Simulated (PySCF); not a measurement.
# Ra (radium, neutral) across methods

[Rn] 7s2, closed-shell 1S. Calculation: PySCF 2.14, in ANO-RCC-VTZP; the spin-free X2C one-electron Hamiltonian (Gaussian nucleus).

```tsv
method	E (hartree)	mean ε 6s (eV)	mean ε 6p (eV)	mean ε 7s (eV)	Σ⟨r²⟩ (bohr²)	⟨S²⟩
LDA	-24966.00	-34.896	-16.795	-3.403	108.7	0.000
PBE0	-24980.19	-37.347	-18.249	-3.751	110.6	0.000
r2SCAN	-24980.33	-35.766	-17.336	-3.329	112.0	0.000
UHF	-24973.51744	-44.191	-21.976	-4.494	116.1	0.000
```

Problem. Estimate the same row for PBE.

Solution. E (hartree) = -24980.62; mean ε 6s (eV) = -34.685; mean ε 6p (eV) = -16.673; mean ε 7s (eV) = -3.270; Σ⟨r²⟩ (bohr²) = 110.0; ⟨S²⟩ = 0.000.

Spin-orbit coupling, which splits the p, d and f shells strongly at this Z, is absent.
